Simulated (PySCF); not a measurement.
## Radial density of Fm⁶⁰⁺ (fermium, charge +60)

UHF, [Kr] 4d4, high-spin 5D determinant. All numbers are calculated (PySCF 2.14, no relativity, point nucleus, in an uncontracted even-tempered set (17 s from 9.5 bohr⁻², ratio 2.5; 11 p from 12 bohr⁻², ratio 2.5; 8 d from 12 bohr⁻², ratio 2.5; 4 f from 52 bohr⁻², ratio 2.7; 3 g from 78 bohr⁻², ratio 2.7)).

| r (bohr) | 4πr²ρ (e/bohr) | 4πr²(ρα − ρβ) |
| --- | --- | --- |
| 0.000272 | 0.6400 | 0.0000 |
| 0.000458 | 1.744 | 0.0000 |
| 0.000771 | 4.637 | 0.0000 |
| 0.00130 | 11.81 | 0.0000 |
| 0.00218 | 28.00 | -0.0001 |
| 0.00367 | 58.92 | -0.0002 |
| 0.00617 | 101.8 | -0.0001 |
| 0.0104 | 129.9 | 0.0039 |
| 0.0175 | 122.7 | 0.0624 |
| 0.0294 | 148.3 | 0.6473 |
| 0.0494 | 185.0 | 3.8767 |
| 0.0831 | 155.6 | 8.0702 |
| 0.140 | 147.8 | 0.0825 |
| 0.235 | 64.25 | 16.8532 |
| 0.395 | 25.76 | 6.8255 |
| 0.665 | 0.2432 | 0.0792 |

A non-relativistic calculation at this Z misses sizeable relativistic shifts. Spin-orbit coupling is strong in this species (close to jj coupling), so the high-spin LS determinant is a model state, not a physical level.
